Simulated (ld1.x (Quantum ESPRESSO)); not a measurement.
## K: excitation energies, all-electron against TM

potassium, norm-conserving Troullier–Martins (Kleinman–Bylander form), made with ld1.x (Quantum ESPRESSO) 7.5 (PBEsol, scalar-relativistic). Core [Ne], reference 3s2 3p6 3d0.5 4s0.5 4p0. Waves: 3s (bound): rc 1.50 bohr; 3p (bound): rc 2.25 bohr; 3d (bound): rc 4.20 bohr. Local part: all-electron potential smoothed inside 1.20 bohr (lloc = -2). Core correction: a·sin(br)/r model core inside 1.00 bohr.

Occupied shells without a wave of their own: 4s. They enter only through the test configuration that unscreens the potential, and ld1.x also counts them in the model core charge.

Energies are relative to the spin-unpolarised reference configuration 3s2 3p6 3d0.5 4s0.5 4p0; without spin polarisation the order of configurations can differ from experiment.

ld1.x takes every shell without a wave as core, so the model core holds the 4s electrons as well and exchange and correlation see them twice. This cancels in the reference configuration, but the file is broken for other ones, and its errors say nothing about a proper core correction.

```csv
valence configuration,charge,ΔE all-electron (eV),error AE − PS (meV)
3s2 3p6 3d0 4s1 4p0,0,-1.208,-6.6
3s2 3p6 3d0 4s0 4p0,+1,3.009,-115
3s2 3p6 3d0 4s0.5 4p0,+0.5,0.412,-17
3s2 3p5 3d0 4s1 4p0,+1,23.688,+64
3s1 3p6 3d0 4s1 4p0,+1,40.690,+54
3s2 3p6 3d0 4s0 4p1,0,0.309,-29
3s2 3p6 3d1 4s0 4p0,0,1.200,-29
```

Run time: the run behind this needed 1.4 s on one thread (processor not recorded).
